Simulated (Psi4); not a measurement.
Intended: HfO$_{2}$ (SMILES [O]=[Hf]=[O]), singlet, geometry from GFN2-xTB (such geometries of metal compounds can be far from the true shape) (core potentials on Hf), R2SCAN/def2-SVP (Psi4).

Psi4 was given this input:
```
memory 2 GB

molecule {
0 1
Hf    0.11643168   -0.00131736    0.13721368
0     0.59267977    0.25789576   -1.56254426
O    -1.64056486   -0.24603952    0.32762113
}

set {
  basis def2-svp
}

energy('r2scan')
print_variables()
```

What the program printed (banner, timings and long lists left out):

```
   => Loading Basis Set <=

    Name: DEF2-SVP
    Role: ORBITAL
    Keyword: BASIS

    !!!  WARNING: ECP capability is in beta. Please check occupations closely.  !!!

         ---------------------------------------------------------
                                   SCF
               by Justin Turney, Rob Parrish, Andy Simmonett
                          and Daniel G. A. Smith
                              RKS Reference
         ---------------------------------------------------------

  ==> Geometry <==

    Molecular point group: c2v
    Full point group: C_inf_v

    Geometry (in Angstrom), charge = 0, multiplicity = 1:

       Center              X                  Y                   Z               Mass
    ------------   -----------------  -----------------  -----------------  -----------------
         HF           0.000000000000    -0.000000000000     0.145641858500   179.946557000000
         O            0.000000000000     0.000000000000    -1.638505213404    15.994914619570

  Running in c2v symmetry.

  Rotational constants: A = ************  B =      0.36053  C =      0.36053 [cm^-1]
  Rotational constants: A = ************  B =  10808.28515  C =  10808.28515 [MHz]
  Nuclear repulsion =   28.473556370055832

  Charge       = 0
  Multiplicity = 1
  Electrons    = 20
  Nalpha       = 10
  Nbeta        = 10

  ==> Algorithm <==

  SCF Algorithm Type is DF.
  DIIS enabled.
  MOM disabled.
  Fractional occupation disabled.
  Guess Type is SAD.
  Energy threshold   = 1.00e-06
  Density threshold  = 1.00e-06
  Integral threshold = 1.00e-12

  ==> Primary Basis <==

  Basis Set: DEF2-SVP
    Blend: DEF2-SVP
    Number of shells: 18
    Number of basis functions: 46
    Number of Cartesian functions: 52
    Spherical Harmonics?: true
    Max angular momentum: 3

  Core potential: DEF2-SVP
    Number of shells: 4
    Number of ECP primitives: 10
    Number of ECP core electrons: 60
    Max angular momentum: 3

  ==> DFT Potential <==

   => LibXC <=

    Version 7.1.2
    S. Lehtola, C. Steigemann, M. J. T. Oliveira, and M. A. L. Marques,  SoftwareX 7, 1–5 (2018) (10.1016/j.softx.2017.11.002)

   => Composite Functional: R2SCAN <=

    r2SCAN Meta-GGA XC Functional  (0.1021/acs.jpclett.0c02405)
    J. W. Furness, A. D. Kaplan, J. Ning, J. P. Perdew, J. Sun  J. Phys. Chem. Lett.  11, 8208–8215, 2020

    Deriv               =              1
    GGA                 =           TRUE
    Meta                =           TRUE

[...]
   @DF-RKS iter   7:  -123.12507605743538   -5.21737e-05   2.86781e-04 ADIIS/DIIS
   @DF-RKS iter   8:  -123.12509997440273   -2.39170e-05   4.72917e-05 DIIS
   @DF-RKS iter   9:  -123.12510071338895   -7.38986e-07   1.31152e-06 DIIS
   @DF-RKS iter  10:  -123.12510071387214   -4.83197e-10   1.16874e-06 DIIS
   @DF-RKS iter  11:  -123.12510071426841   -3.96270e-10   4.27660e-08 DIIS
  Energy and wave function converged.

  ==> Post-Iterations <==

   Electrons on quadrature grid:
      Ntotal   =   19.9999971891 ; deviation = -2.811e-06

    Orbital Energies [Eh]
    ---------------------

    Doubly Occupied:

[...]
       6A1    -0.191213

    Virtual:

[...]
    Final Occupation by Irrep:
             A1    A2    B1    B2
    DOCC [     6,    0,    2,    2 ]
    NA   [     6,    0,    2,    2 ]
    NB   [     6,    0,    2,    2 ]

  @DF-RKS Final Energy:  -123.12510071426841

   => Energetics <=

    Nuclear Repulsion Energy =             28.4735563700558316
    One-Electron Energy =                -239.4303170977241848
    Two-Electron Energy =                 102.1513077617808420
    DFT Exchange-Correlation Energy =     -14.3196477483808966
    Empirical Dispersion Energy =           0.0000000000000000
    VV10 Nonlocal Energy =                  0.0000000000000000
    Total Energy =                       -123.1251007142684131

Computation Completed

Properties will be evaluated at   0.000000,   0.000000,   0.000000 [a0]

Properties computed using the SCF density matrix

 Multipole Moments:

 ------------------------------------------------------------------------------------
     Multipole            Electronic (a.u.)      Nuclear  (a.u.)        Total (a.u.)
 ------------------------------------------------------------------------------------

 L = 1.  Multiply by 2.5417464519 to convert [e a0] to [Debye]
 Dipole X            :          0.0000000            0.0000000            0.0000000
 Dipole Y            :          0.0000000            0.0000000            0.0000000
 Dipole Z            :         22.9017814          -21.4679302            1.4338512
 Magnitude           :                                                    1.4338512

 ------------------------------------------------------------------------------------

  Variable Map:
  ----------------------------------------------------------------------------
[...]
  Array Variable Map:
  ----------------------------------------------------------------------------
[...]
[...]
```

Q: Why isn't this the intended calculation, and what should change?

A: The element symbol of atom 2 was typed as 0. The run ends without an error, but with the wrong result: -123.12510 Eh against -198.30834 Eh for the correct input (75.18 Eh). Signs: nuclear repulsion 28.47 Eh in place of 68.35 Eh. Mend: type O.
```diff
-0     0.59267977    0.25789576   -1.56254426
+O     0.59267977    0.25789576   -1.56254426
```
